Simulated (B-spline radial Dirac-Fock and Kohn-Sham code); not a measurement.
**Core and valence levels of Fr¹¹⁺**

System: Fr¹¹⁺, configuration [Xe] 4f14 5d8; nuclear rms radius 5.6951 fm (A = 223).

Calculated with a B-spline atomic structure program, using relaxed Dirac-Fock hole states (ΔSCF) with Breit and QED corrections and a finite nucleus. The model has no electron correlation. Energies are counted from the vacuum level. Subshells whose hole state is unreliable or did not converge are left out.

All terms are in eV, carry their sign (relaxation lowers the binding energy) and add up to the binding energy; ⟨r⟩ is the mean radius of the orbital in the initial state.

```
subshell  −ε (Koopmans)  relaxation    Gaunt  retardation  self-energy  vacuum polarisation  binding energy  ⟨r⟩ (bohr)
       K       102010.4      -94.14  -437.04        41.72      -273.18                63.05        101310.8       0.015
      L1        18960.6      -54.36   -51.51         3.89       -43.03                 9.48         18825.1       0.061
      L2        18226.0      -59.75   -87.50         8.73        -2.66                 0.88         18085.7       0.050
      L3        15312.9      -54.70   -56.98        13.13        -3.81                -0.30         15210.2       0.060
      M1         4882.9      -28.44    -9.90         0.72       -10.08                 2.19          4837.4       0.160
      M2         4551.3      -29.86   -17.01         1.42        -0.87                 0.23          4505.2       0.151
      M3         3882.6      -27.10   -10.65         2.60        -0.99                -0.09          3846.4       0.168
      N1         1351.5      -10.25    -2.20         0.16        -2.62                 0.57          1337.2       0.350
      N2         1203.9      -10.32    -3.85         0.32        -0.18                 0.05          1189.9       0.349
      N3         1032.3       -8.89    -2.18         0.60        -0.22                -0.03          1021.6       0.383
      N6          447.8       -9.05     0.12        -0.07         0.15                -0.02           438.9       0.392
      N7          439.9       -8.82     0.36        -0.07         0.12                -0.02           431.5       0.397
      O1          412.1       -1.86    -0.47         0.03        -0.61                 0.14           409.3       0.748
      O2          354.5       -1.72    -0.78         0.06        -0.03                 0.01           352.0       0.782
      O3          316.2       -1.35    -0.42         0.13        -0.04                -0.01           314.5       0.851
    O4,5          226.4       -0.99    -0.09         0.01         0.03                -0.01               ?       0.976
```

Q: Which binding energy belongs in the row of O4,5?

A: 225.4 eV, the sum of the terms in that row (to rounding).

For the deepest level, K (1s), the Breit terms make up -0.390 % of the binding energy, QED -0.207 % and orbital relaxation -0.093 %.

Going to the tabulated ground configuration of the next ion removes an electron from O4,5 (5d), computed at 225.4 eV. NIST lists 222.1 ± 2.5 eV as the ionisation energy of this species (theoretical), -3.26 eV from the computed value. Where a p, d or f shell is open in either ion the computed value averages over both j values and all terms, while the table refers to the lowest levels; that difference holds spin-orbit splitting (largest in heavy or highly charged ions), term energies where several electrons share open shells, and correlation, and it can reach 10 % or more.
